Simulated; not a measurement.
Consider the ligand exchange at a B–N bond: `B[NH][AlH][SeH]` + ethanol → `BOCC` + `[NH2][AlH][SeH]`.

Program: an electronic-structure code. Geometries: PBE0-D4/def2-TZVP. ΔE: electronic, gas phase. CCSD(T)/CBS is the MP2 limit (def2-TZVPP, def2-QZVPP) plus CCSD(T) − MP2 in def2-TZVPP, frozen cores. DFT in def2-TZVPP. B3LYP here is the variant with VWN-RPA as its local correlation; programs differ in this. HSE06 is defined as in plane-wave codes. For Se outer-core shells are correlated without core-valence functions, which leaves a few kJ/mol of doubt a bond. Scalar relativity is left out up to krypton. Each species was taken in one conformer, which may not be the lowest.

| level | ΔE (kJ/mol) | difference from CCSD(T)/CBS |
| --- | --- | --- |
| LDA (SPW92) | -23.8 | -1.2 |
| PBE-D4 | -20.8 | 1.8 |
| BLYP-D4 | -25.6 | -3.0 |
| B97M-V | -24.5 | -1.9 |
| PBE0-D4 | -19.4 | 3.2 |
| B3LYP-D4 | -24.4 | -1.8 |
| r2SCANh-D4 | -22.7 | -0.1 |
| r2SCAN0-D4 | -21.6 | 1.0 |
| HSE06-D4 | -19.2 | 3.4 |
| BHLYP-D4 | -23.6 | -1.0 |
| CAM-B3LYP-D4 | -26.6 | -4.0 |
| ωB97X-V | -23.4 | -0.8 |
| ωB97M-V | -22.4 | 0.2 |
| PBE-QIDH | -20.1 | 2.5 |
| PBE | -21.1 | 1.5 |
| revPBE | -20.3 | 2.3 |
| BLYP | -26.2 | -3.6 |
| PBE0 | -19.6 | 3.0 |
| B3LYP | -24.9 | -2.3 |
| r2SCANh | -22.7 | -0.1 |
| r2SCAN0 | -21.6 | 1.0 |
| HSE06 | -19.5 | 3.1 |
| BHLYP | -24.4 | -1.8 |
| CAM-B3LYP | -26.9 | -4.3 |
| LC-ωPBE | -23.5 | -0.9 |
| RPA@PBE/def2-TZVPP | -21.6 | 1.0 |
| MP2/def2-SVP | -23.9 | -1.3 |
| CCSD/def2-SVP | -23.4 | -0.8 |
| CCSD(T)/def2-SVP | -23.7 | -1.1 |
| HF/def2-TZVPP | -24.5 | -1.9 |
| MP2/def2-TZVPP | -21.6 | 1.0 |
| SCS-MP2/def2-TZVPP | -22.7 | -0.1 |
| CCSD/def2-TZVPP | -21.7 | 0.9 |
| CCSD(T)/def2-TZVPP | -21.4 | 1.2 |
| HF/def2-QZVPP | -25.3 | -2.7 |
| MP2/def2-QZVPP | -22.6 | 0.0 |
| SCS-MP2/def2-QZVPP | -23.6 | -1.0 |
| HF/CBS(def2) | -25.4 | -2.8 |
| MP2/CBS(def2) | -22.8 | -0.2 |
| CCSD/CBS(def2) | -22.8 | -0.2 |
| CCSD(T)/CBS | -22.6 | 0 |

Q: What do rigid-rotor, harmonic-oscillator terms from PBE0-D4/def2-TZVP frequencies (298.15 K, 1 bar) make of the CCSD(T)/CBS value? (An estimate is asked.)

A: Computed: ΔZPE = -1.4 kJ/mol, ΔH = -24.1 kJ/mol, ΔS = 0 J/(mol·K), ΔG = -24.2 kJ/mol.

Largest T1 diagnostic among the species: 0.013.

Leaving LDA and LC-ωPBE aside and taking each functional with its dispersion term where it has one, the values spread over 7.4 kJ/mol, from CAM-B3LYP-D4 to HSE06-D4.

CCSD(T)/CBS has its own doubt, a few kJ/mol and more with outer-core shells, so smaller differences from it don't rank the levels.

Wall times of runs on species here (7 to 11 atoms): BLYP-D4/def2-TZVPP single point (4 runs), 1.4 to 1.8 s each; PBE0-D4/def2-TZVPP single point (4 runs), 1.7 to 2.6 s each; CAM-B3LYP-D4/def2-TZVPP single point (4 runs), 1.9 to 3 s each; wB97X-V/def2-TZVPP single point (4 runs), 4.8 to 7 s each; MP2/def2-QZVPP single point (4 runs), 12 to 15 s each; PBE0-D4/def2-TZVP vibrational analysis (4 runs), 63 to 94 s each. They ran on 2 to 4 threads of Arm Neoverse V1 or Arm Neoverse V2 (where recorded). Some hosts were shared, and the program was a development build.
